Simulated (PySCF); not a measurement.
Ionising TlAt

RHF-CCSD(T); PySCF, scalar-relativistic core potentials, basis sets Tl def2-SVP with ECP60, At def2-SVP with ECP60. Neutral (RHF): singlet (closed shell), Re = 2.967 Å, ωe = 126 cm⁻¹, De = 3.07 eV.

TlAt⁺ (UHF): doublet (π ↑), Re = 3.548 Å, ωe = 54.3 cm⁻¹. The energies at the minima are -433.14312 hartree for TlAt and -432.85278 for TlAt⁺.

Q: Work out the adiabatic ionisation energy, without and with harmonic zero-point energies (1 hartree = 27.2114 eV, 1 eV = 8065.5 cm⁻¹), and the change of the bond length.

A: At CCSD(T): 0.29034 hartree = 7.901 eV between the minima; the zero-point term (54.3 − 126.0)/2 cm⁻¹ = -0.004 eV makes it 7.896 eV. Re changes by +58.1 pm against the neutral. The electron leaves a π orbital, and the ion is left as a loose complex of an ion and an atom.

Correlated steps freeze 8 core orbitals. Correlated levels converge slowly with the basis: in double zeta they bind strong bonds too weakly, by up to about 1 eV, and carry superposition errors of some tenths. Spin–orbit coupling is left out, which matters for elements this heavy, above all for dissociation energies. Where the molecule has an RHF reference, its open-shell atoms are computed with UHF. States were picked by a PBE0 search and need not be the measured ground states.

Neutral and ion stand on different kinds of reference determinant, which adds to the error of the difference.
